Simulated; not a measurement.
All-electron atom: the cadmium ion Cd4+ in [Kr] 4d8. Calculated with a radial shooting solver on a logarithmic mesh with Libxc functionals: scalar-relativistic Kohn-Sham, SCAN, spin-polarised, spherical densities, finite nucleus; open shells are filled with parallel spins first (spin-orbit coupling, left out, can overturn this in heavy ions); meta-GGA in the generalised Kohn-Sham scheme; Fermi nuclear charge, rms radius 4.6087 fm.

Unscreened Slater integrals over Kohn-Sham orbitals (eV). They are taken over the spin-up orbitals.

\begin{tabular}{lr}
integral & value \\ \hline
F0(4d,4d) & 21.461 \\
F2(4d,4d) & 10.888 \\
F4(4d,4d) & 7.1959 \\
F0(4d,4p) & 23.370 \\
F2(4d,4p) & 11.811 \\
G1(4d,4p) & 14.966 \\
G3(4d,4p) & 9.2291 \\
F0(4d,4s) & 24.067 \\
G2(4d,4s) & 11.227 \\
F0(4p,4p) & 25.905 \\
F2(4p,4p) & 13.659 \\
F0(4p,4s) & 26.870 \\
G1(4p,4s) & 18.324 \\
F0(4s,4s) & 27.970 \\
\end{tabular}

Derived for the open shells (J is the average intra-shell exchange parameter used in DFT+U). 4d: Racah B = F2/49 - 5 F4/441 = 0.1406 eV, C = 35 F4/441 = 0.5711 eV, C/B = 4.06, F4/F2 = 0.661, J = (F2 + F4)/14 = 1.292 eV.

Timing: the calculation behind this took 0.19 s on one thread (processor not recorded).
